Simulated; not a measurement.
A set of 12 reactions (substitution), with CCSD(T)/CBS values in kJ/mol:

```
                                                                                          reaction     ΔE
                                            `[SiH3]C[SiH2][SbH2]` + HCl → `ClC[SiH2][SbH2]` + SiH₄   79.0
                                   `CC(N)(F)S` + `BN[SiH2][SiH3]` → `BN(C)[SiH2][SiH3]` + `NC(F)S`   60.4
                `C[SiH]([AlH2])[SiH3]` + `[SiH3][SiH2]S` → `CS[SiH2][SiH3]` + `[AlH2][SiH2][SiH3]`   42.9
                                                             `C#CC(C)O` + `NCN` → `C#CNCN` + `CCO`   32.9
                                                     `BN[CH2][GaH2]` + H₂S → `S[CH2][GaH2]` + `BN`  -44.9
                                                 `[AlH2][c]1ccccc1` + H₂S → `Sc1ccccc1` + `[AlH3]`   54.6
                                             `C=CC#[C][GaH2]` + `CCCO` → `C=COCCC` + `C#[C][GaH2]`   39.5
                                          `N[SiH2][CH2][GaH2]` + H₂Te → `N[SiH2]C[TeH]` + `[GaH3]`   34.2
                    `C[O][Al]([NH2])[SH]` + `CB(N)[SiH3]` → `CNB(C)[SiH3]` + `[NH2][Al]([OH])[SH]`  -27.5
                                   `CN(P)[CH2][AlH2]` + `N[SiH2]N` → `N[SiH2]N[CH2][AlH2]` + `CNP`    8.2
`CC(C)(C)S(C)(=O)=O` + `[OH][Ti]([F])([Cl])[SeH]` → `C[O][Ti]([F])([Cl])[SeH]` + `CC(C)S(C)(=O)=O`   42.5
                           `CC(C)(C)S(C)(=O)=O` + `FCN[SiH3]` → `CN([SiH3])CF` + `CC(C)S(C)(=O)=O`   39.6
```

Computed with an electronic-structure code on PBE0-D4/def2-TZVP structures; ΔE is electronic, products minus reactants. CCSD(T)/CBS is the MP2 limit (def2-TZVPP, def2-QZVPP) plus CCSD(T) − MP2 in def2-TZVPP, frozen cores. This one scheme is used for every species. DFT in def2-TZVPP. B3LYP here is the variant with VWN-RPA as its local correlation; programs differ in this. Elements past krypton have def2 core potentials. For Ga, Sb, Se, Te, Ti outer-core shells are correlated without core-valence functions, which leaves a few kJ/mol of doubt a bond. Scalar relativity is left out up to krypton. Each species was taken in one conformer, which may not be the lowest. Close contacts that the SMILES don't draw, and that count in the energies: Ga···S 2.62 Å in `S[CH2][GaH2]`.

(1) Give the mean, mean absolute and largest difference (level minus CCSD(T)/CBS, kJ/mol) for: B3LYP-D4, ωB97X-V, ωB97M-V, PBE, r2SCAN, B3LYP, MP2/def2-TZVPP, CCSD/def2-TZVPP, CCSD(T)/def2-TZVPP, HF/def2-QZVPP, MP2/def2-QZVPP, SCS-MP2/def2-QZVPP, HF/CBS(def2), CCSD/CBS(def2). (An estimate is asked.)

The largest T1 diagnostic in the set is 0.023, for `[OH][Ti]([F])([Cl])[SeH]` (customary mark 0.02).

CCSD(T)/CBS is a level of theory with its own doubt, and the functionals carry their triple-zeta basis error, so these figures describe this set and don't rank the functionals.

Results:

(1) Computed: 
```tsv
level	mean	mean absolute	largest
B3LYP-D4	-3.2	5.8	-13.5
ωB97X-V	-2.6	4.7	-9.0
ωB97M-V	-0.9	2.7	-6.9
PBE	-5.0	6.7	-16.2
r2SCAN	-1.9	3.8	-12.1
B3LYP	-5.0	8.8	-20.5
MP2/def2-TZVPP	1.1	2.2	4.0
CCSD/def2-TZVPP	0.4	2.8	6.5
CCSD(T)/def2-TZVPP	0.3	1.4	3.1
HF/def2-QZVPP	-4.3	10.7	-24.5
MP2/def2-QZVPP	0.8	2.8	4.7
SCS-MP2/def2-QZVPP	-0.9	1.9	-3.4
HF/CBS(def2)	-4.4	10.7	-24.4
CCSD/CBS(def2)	0.1	1.5	-4.7
```

Wall times of runs on species here (2 to 20 atoms): PBE0-D4/def2-TZVPP single point (45 runs), 0.2 to 7.5 s each on 2 to 4 threads, plus one NVIDIA H100 GPU for 5 of the runs; B97M-V/def2-TZVPP single point (37 runs), 0.55 to 17 s each on 2 to 4 threads, plus one NVIDIA H100 GPU for 3 of the runs; wB97M-V/def2-TZVPP single point (45 runs), 0.7 to 24 s each on 2 to 4 threads, plus one NVIDIA H100 GPU for 5 of the runs; CCSD(T)/def2-QZVPP single point (8 runs), 0.95 to 29 s each on 2 threads, plus one NVIDIA H100 GPU for one of the runs; PBE0-D4/def2-TZVP relaxation (45 runs), 0.6 s to 2 min each on 2 to 4 threads, plus one NVIDIA H100 GPU for 6 of the runs; PBE0-D4/def2-TZVP vibrational analysis (35 runs), 1.5 s to 4.7 min each on 2 to 4 threads, plus one NVIDIA H100 GPU for one of the runs. They ran on various AMD EPYC, Arm Neoverse and Intel Xeon processors (where recorded). Some hosts and some GPUs were shared with other jobs. The program was a development build.
